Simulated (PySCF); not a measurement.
## Orbital picture of BkH

M06 at R = 1.992 Å; basis Bk cc-pVDZ-X2C, H cc-pVDZ-DK; spin-free X2C with a Gaussian nucleus; PySCF 2.14. State: septet, about 8.4 electrons in the 5f shell (Mulliken), real f orbitals that mix terms. Only the outer orbitals are listed, counted within each symmetry.

```csv
spin,orbital,occ.,ε (eV),on Bk (%),main shells (%)
α,17σ,1,-7.41,50,"50 H s, 30 Bk s, 14 Bk d"
α,18σ,1,-4.59,92,"64 Bk s, 20 Bk d, 8 H s"
α,11π,0,-1.22,100,"81 Bk d, 18 Bk p"
α,11π,0,-1.22,100,"81 Bk d, 18 Bk p"
α,19σ,0,-1.17,98,"64 Bk p, 34 Bk d"
β,16σ,1,-7.20,49,"51 H s, 29 Bk s, 12 Bk d"
β,2φ,1,-6.66,100,100 Bk f
β,17σ,1,-4.83,98,"52 Bk s, 36 Bk f"
β,18σ,0,-2.12,93,"56 Bk f, 15 Bk p, 12 Bk s"
β,10π,0,-1.06,100,"58 Bk p, 29 Bk d, 14 Bk f"
β,10π,0,-1.06,100,"58 Bk p, 29 Bk d, 14 Bk f"
```

Which are the highest filled and the lowest empty level, where do they sit, and how wide is the gap?

Highest filled α 18σ at -4.59 eV (in %: 64 Bk s, 20 Bk d, 8 H s); lowest empty β 18σ at -2.12 eV (in %: 56 Bk f, 15 Bk p, 12 Bk s); the gap at M06 is 2.47 eV.

| Item | Value |
| --- | --- |
| bond order (Mayer) | 0.92 |
| ⟨S²⟩ | 12.007 |
| charge on Bk (Mulliken, basis-dependent) | 0.15 |
| charge on Bk (Löwdin, basis-dependent) | 0.17 |
| dipole moment (positive dipole means Bk(−)H(+)) | -2.10 D |

Spin–orbit coupling is left out, which matters for elements this heavy, above all for dissociation energies. The state is the lowest single determinant that the PBE0 search found; with open d or f shells the true ground state can be another one.
